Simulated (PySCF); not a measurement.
Job file and geometry (Å, from GFN2-xTB) of an NMR shielding run on `N=C1[CH2][GeH](/[CH]=C/Br)[CH2]1`, C$_{5}$H$_{8}$BrGeN, PySCF, GIAO PBE0/pcSseg-1 NMR shielding, non-relativistic, gas phase; density fitting, a coarse starting grid and PySCF grid level 2 are the driver's defaults:

```
$ OMP_NUM_THREADS=1 python probes_run.py task.json out

{"job": {"kind": "nmr", "xc": "PBE0", "basis": "pcSseg-1"}, "charge": 0, "multiplicity": 1}
N     -3.191622     0.544652    -0.626020
C     -1.990845     0.304481    -0.371203
C     -1.116280    -0.878125    -0.752788
Ge     0.485356     0.264036    -0.402961
C      1.829213    -0.399721     0.864851
C      3.123743    -0.400580     0.612661
Br     4.424752    -1.041219     1.839572
C     -1.076055     1.268931     0.337370
H     -3.683597    -0.182781    -1.141715
H     -1.330428    -1.282056    -1.740756
H     -1.230402    -1.685532    -0.027947
H      1.172549     0.852837    -1.618659
H      1.463322    -0.780807     1.808796
H      3.563283    -0.039348    -0.303203
H     -1.173406     1.156112     1.417644
H     -1.277180     2.308062     0.092947
```

Task: Write the output of this run.

Result: 
```
coarse grid: 65544 points
cycle   1  E = -4899.6948020149  dE = -8.493e-01  |g| = 1.199e+00  |ddm| = 3.993e+00
cycle   2  E = -4899.6041810018  dE =  9.062e-02  |g| = 1.209e+00  |ddm| = 1.577e+00
cycle   3  E = -4899.7977739393  dE = -1.936e-01  |g| = 2.849e-01  |ddm| = 1.170e+00
cycle   4  E = -4899.8116090766  dE = -1.384e-02  |g| = 1.224e-01  |ddm| = 2.889e-01
cycle   5  E = -4899.8145179047  dE = -2.909e-03  |g| = 1.985e-02  |ddm| = 1.026e-01
cycle   6  E = -4899.8145920412  dE = -7.414e-05  |g| = 6.812e-03  |ddm| = 1.989e-02
cycle   7  E = -4899.8146018148  dE = -9.774e-06  |g| = 2.502e-03  |ddm| = 7.570e-03
final grid: 136120 points
cycle   8  E = -4899.8145049526  dE =  3.421e-06  |g| = 4.448e-03  |ddm| = 5.794e-03
cycle   9  E = -4899.8144923757  dE =  1.258e-05  |g| = 8.313e-03  |ddm| = 9.988e-03
cycle  10  E = -4899.8145099771  dE = -1.760e-05  |g| = 3.351e-04  |ddm| = 6.551e-03
cycle  11  E = -4899.8145100039  dE = -2.676e-08  |g| = 8.131e-05  |ddm| = 3.605e-04
cycle  12  E = -4899.8145100051  dE = -1.188e-09  |g| = 1.906e-05  |ddm| = 7.020e-05
cycle  13  E = -4899.8145100052  dE = -7.458e-11  |g| = 4.510e-06  |ddm| = 1.916e-05
converged SCF energy = -4899.8145100052

GIAO shielding tensors (ppm)
atom      isotropic    diamagn.    paramagn.     s11        s22        s33       span
  0 N      -76.913     316.089    -393.002   -370.159    -56.784    196.204    566.363
  1 C        7.561     255.375    -247.814   -100.902      7.686    115.900    216.802
  2 C      147.452     254.680    -107.228    106.577    151.057    184.722     78.145
  3 Ge    1467.197    2754.318   -1287.122   1348.783   1373.156   1679.651    330.868
  4 C       43.847     257.863    -214.016    -59.628     46.414    144.755    204.383
  5 C       43.191     250.190    -206.999    -63.857     70.487    122.941    186.798
  6 Br    1930.874    3120.311   -1189.437   1310.581   1661.495   2820.546   1509.965
  7 C      147.441     252.332    -104.890    110.782    150.267    181.275     70.493
  8 H       21.378      31.442     -10.063     13.148     24.756     26.232     13.084
  9 H       29.378      31.758      -2.380     24.961     27.810     35.363     10.402
 10 H       28.789      31.460      -2.671     25.023     27.872     33.473      8.450
 11 H       26.854      29.308      -2.454     20.078     23.025     37.458     17.380
 12 H       24.959      31.208      -6.249     21.910     22.285     30.682      8.771
 13 H       24.998      29.133      -4.135     19.222     25.253     30.520     11.298
 14 H       28.617      30.542      -1.925     24.968     27.382     33.500      8.532
 15 H       28.911      30.494      -1.583     24.476     26.912     35.345     10.869
```

Relativistic effects, spin–orbit coupling among them, are left out; they matter for Br, Ge and for the light atoms bonded to it.

Size and cost of the density-fitted run: 224 basis functions, 52 s wall time on 1 thread of an Arm Neoverse V2, shared host; peak memory 1.1 GiB.
